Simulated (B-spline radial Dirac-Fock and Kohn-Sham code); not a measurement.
Magnetic form factor of the 5f shell of Cf¹²⁺

System: californium as Cf¹²⁺, configuration 1s2 2s2 2p6 3s2 3p6 3d10 4s2 4p6 4d10 4f14 5s2 5p6 5d10 5f4 6s2 6p2.

Input file task.json (cfg lists n, l and occupation; rrms is the nuclear radius in fm):

```json
{"items": [{
  "Z": 98,
  "q": 12,
  "cfg": [[1, 0, 2], [2, 0, 2], [2, 1, 6], [3, 0, 2], [3, 1, 6], [3, 2, 10], [4, 0, 2], [4, 1, 6], [4, 2, 10], [4, 3, 14], [5, 0, 2], [5, 1, 6], [5, 2, 10], [5, 3, 4], [6, 0, 2], [6, 1, 2]],
  "A": 251,
  "rrms": 5.8435,
  "do": ["scatter"],
  "s": [0.0, 0.06, 0.07, 0.09, 0.11, 0.13, 0.15, 0.18, 0.22, 0.26, 0.31, 0.37, 0.45, 0.54, 0.64, 0.77, 0.92, 1.1, 1.32, 1.57, 1.88, 2.25, 2.7],
  "pz": [0, 0.1, 0.2, 0.3, 0.4, 0.5, 0.6, 0.8, 1.0, 1.2, 1.4, 1.6, 1.8, 2.0, 2.5, 3.0, 4.0, 5.0, 7.0, 10.0, 15.0, 20.0, 30.0, 40.0, 60.0, 100.0],
  "hv_scatter": [1000, 2000, 5000, 8047.8, 20000, 100000, 200000, 500000]
}]}
```

Run with: `python xray_run.py task.json out`

Model: relativistic Hartree-Fock (Dirac-Fock) wave functions, averaged over the configuration. Program: a radial B-spline solver. ⟨j_K⟩ is the integral of the 5f radial density with the spherical Bessel function j_K(4πsr), s = sin θ/λ.

| s (Å⁻¹) | ⟨j0⟩ | ⟨j2⟩ | ⟨j4⟩ | ⟨j6⟩ |
| --- | --- | --- | --- | --- |
| 0 | 1.0000 | 0.0000 | 0.0000 | 0.0000 |
| 0.06 | 0.9747 | 0.0101 | 0.0000 | 0.0000 |
| 0.07 | 0.9657 | 0.0136 | 0.0001 | 0.0000 |
| 0.09 | 0.9438 | 0.0222 | 0.0002 | 0.0000 |
| 0.11 | 0.9172 | 0.0326 | 0.0004 | 0.0000 |
| 0.13 | 0.8861 | 0.0445 | 0.0008 | 0.0000 |
| 0.15 | 0.8511 | 0.0577 | 0.0014 | 0.0000 |
| 0.18 | 0.7923 | 0.0793 | 0.0027 | 0.0001 |
| 0.22 | 0.7050 | 0.1099 | 0.0057 | 0.0002 |
| 0.26 | 0.6118 | 0.1406 | 0.0103 | 0.0005 |
| 0.31 | 0.4934 | 0.1756 | 0.0185 | 0.0012 |
| 0.37 | 0.3584 | 0.2084 | 0.0319 | 0.0029 |
| 0.45 | 0.2054 | 0.2313 | 0.0542 | 0.0073 |
| 0.54 | 0.0818 | 0.2280 | 0.0809 | 0.0156 |
| 0.64 | 0.0038 | 0.1965 | 0.1057 | 0.0287 |
| 0.77 | -0.0282 | 0.1355 | 0.1221 | 0.0482 |
| 0.92 | -0.0154 | 0.0684 | 0.1171 | 0.0674 |
| 1.1 | 0.0146 | 0.0167 | 0.0895 | 0.0778 |
| 1.32 | 0.0351 | -0.0054 | 0.0492 | 0.0716 |
| 1.57 | 0.0342 | -0.0019 | 0.0164 | 0.0510 |

Radial moments of the shell: ⟨r²⟩ = 0.9665, ⟨r⁴⟩ = 1.451, ⟨r⁶⟩ = 3.132 in powers of bohr.

Values without a named source are computed, but for edge energies of neutral atoms, which are taken from tables.
